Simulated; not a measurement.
Os+, configuration [Xe] 4f14 5d6 6s1 (the NIST ground configuration). Calculated with a radial shooting solver on a logarithmic mesh with Libxc functionals: Dirac Kohn-Sham, PBE, spin-unpolarised, spherical densities, finite nucleus; open shells fill j = l - 1/2 first; Fermi nuclear charge, rms radius 5.4126 fm.

Normalised radial functions P(r) = r R(r) (large component), r in bohr:

| r | 5p1/2 | 4f5/2 | 6p3/2 |
|---|---|---|---|
| 0.002306 | 0.0185 | 0.0000 | 0.0015 |
| 0.002706 | 0.0223 | 0.0000 | 0.0021 |
| 0.00315 | 0.0268 | 0.0000 | 0.0027 |
| 0.003697 | 0.0325 | 0.0000 | 0.0036 |
| 0.004304 | 0.0392 | 0.0000 | 0.0047 |
| 0.00505 | 0.0478 | 0.0000 | 0.0062 |
| 0.005927 | 0.0583 | 0.0000 | 0.0082 |
| 0.0069 | 0.0703 | 0.0000 | 0.0106 |
| 0.008097 | 0.0856 | 0.0001 | 0.0137 |
| 0.009426 | 0.1027 | 0.0001 | 0.0174 |
| 0.01106 | 0.1237 | 0.0002 | 0.0222 |
| 0.01288 | 0.1466 | 0.0003 | 0.0276 |
| 0.01511 | 0.1732 | 0.0005 | 0.0343 |
| 0.01759 | 0.2002 | 0.0009 | 0.0415 |
| 0.02065 | 0.2288 | 0.0015 | 0.0497 |
| 0.02403 | 0.2537 | 0.0026 | 0.0576 |
| 0.0282 | 0.2739 | 0.0045 | 0.0653 |
| 0.03283 | 0.2828 | 0.0075 | 0.0709 |
| 0.03853 | 0.2755 | 0.0127 | 0.0734 |
| 0.04522 | 0.2446 | 0.0212 | 0.0707 |
| 0.05264 | 0.1884 | 0.0340 | 0.0615 |
| 0.06177 | 0.0987 | 0.0550 | 0.0435 |
| 0.07191 | -0.0127 | 0.0852 | 0.0182 |
| 0.08439 | -0.1466 | 0.1318 | -0.0153 |
| 0.09825 | -0.2705 | 0.1949 | -0.0498 |
| 0.1153 | -0.3686 | 0.2857 | -0.0822 |
| 0.1342 | -0.4009 | 0.3986 | -0.1010 |
| 0.1575 | -0.3438 | 0.5461 | -0.0995 |
| 0.1834 | -0.1948 | 0.7096 | -0.0728 |
| 0.2152 | 0.0420 | 0.8958 | -0.0195 |
| 0.2525 | 0.3059 | 1.0783 | 0.0489 |
| 0.294 | 0.5084 | 1.2274 | 0.1102 |
| 0.345 | 0.5924 | 1.3349 | 0.1485 |
| 0.4016 | 0.5027 | 1.3722 | 0.1434 |
| 0.4713 | 0.2320 | 1.3354 | 0.0886 |
| 0.5487 | -0.1389 | 1.2335 | -0.0007 |
| 0.6439 | -0.5546 | 1.0723 | -0.1100 |
| 0.7496 | -0.8811 | 0.8890 | -0.1996 |
| 0.8796 | -1.0808 | 0.6879 | -0.2507 |
| 1.024 | -1.1090 | 0.5082 | -0.2411 |
| 1.202 | -0.9905 | 0.3453 | -0.1663 |
| 1.399 | -0.7896 | 0.2231 | -0.0445 |
| 1.642 | -0.5515 | 0.1300 | 0.1151 |
| 1.927 | -0.3401 | 0.0693 | 0.2800 |
| 2.243 | -0.1903 | 0.0347 | 0.4176 |
| 2.632 | -0.0898 | 0.0149 | 0.5218 |
| 3.064 | -0.0379 | 0.0059 | 0.5691 |
| 3.596 | -0.0128 | 0.0019 | 0.5609 |
| 4.186 | -0.0037 | 0.0006 | 0.5048 |
| 4.912 | -0.0008 | 0.0001 | 0.4093 |
| 5.719 | -0.0001 | 0.0000 | 0.3017 |
| 6.711 | 0.0000 | 0.0000 | 0.1929 |
| 7.813 | 0.0000 | 0.0000 | 0.1106 |
| 9.168 | 0.0000 | 0.0000 | 0.0530 |
| 10.67 | 0.0000 | 0.0000 | 0.0224 |
| 12.53 | 0.0000 | 0.0000 | 0.0075 |

5p1/2: eigenvalue -67.428 eV, 3 radial nodes at r = 0.0708, 0.210, 0.520 bohr, <r> = 1.10 bohr, 90 % of the charge inside 1.60 bohr. 4f5/2: eigenvalue -61.023 eV, 0 radial nodes, <r> = 0.553 bohr, 90 % of the charge inside 0.902 bohr. 6p3/2 (empty): eigenvalue -6.817 eV, 4 radial nodes at r = 0.0787, 0.226, 0.548, 1.47 bohr, <r> = 3.84 bohr, 90 % of the charge inside 5.68 bohr.

The run behind this took 0.26 s on one thread (processor not recorded).
